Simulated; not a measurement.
Reactions of `[CH3][SnH2][SeH]`.

Isolated molecules relaxed with PBE0-D4/def2-TZVP; ΔE leaves out vibrations. CCSD(T)/CBS adds triple-zeta CCSD(T) − MP2 to the extrapolated MP2 energy (def2 sets, frozen cores). Functionals use def2-TZVPP. Elements past krypton have def2 core potentials. For Ge, Se, Sn, Ti outer-core shells are correlated without core-valence functions, which leaves a few kJ/mol of doubt a bond. Scalar relativity is left out up to krypton. One conformer a species, not always the lowest.

```csv
reaction,ωB97X-V (eV),r2SCAN-D4 (eV),PBE-D4 (eV),MP2/CBS(def2) (eV),CCSD(T)/CBS(def2) (eV)
`[CH3][SnH2][SeH]` + `[OH][GeH]([F])[SH]` → `[OH][GeH]([SH])[SeH]` + `[CH3][SnH2][F]`,0.28,0.27,0.22,0.31,0.30
`[CH3][SnH2][SeH]` + `[OH][Ti]([F])([F])[F]` → `[OH][Ti]([F])([F])[SeH]` + `[CH3][SnH2][F]`,0.95,0.89,0.89,0.85,0.87
`[CH3][SnH2][SeH]` + `C=C([SiH3])SC` → `C[S][SnH2][CH3]` + `C=C([SiH3])[SeH]`,0.30,0.32,0.31,0.29,0.28
`[CH3][SnH2][SeH]` + `OPO` → `OP(O)[SeH]` + `[CH3][SnH3]`,0.57,0.45,0.42,0.65,0.63
`[CH3][SnH2][SeH]` + `Cl[Si](Cl)(Cl)[SeH]` → `[SeH][SnH2][SeH]` + `C[Si](Cl)(Cl)Cl`,-0.56,-0.58,-0.53,-0.50,-0.53
```

Largest T1 diagnostic: 0.023, for `[OH][Ti]([F])([F])[F]`.

Wall-clock times of runs on species here: CCSD(T)/def2-TZVPP single point (15 runs), 3.8 s to 3.7 min each. They ran on 2 to 4 threads of various AMD EPYC, Arm Neoverse and Intel Xeon processors (where recorded), plus one NVIDIA H100 GPU for one of the runs. Some shared hosts and GPUs; development build.
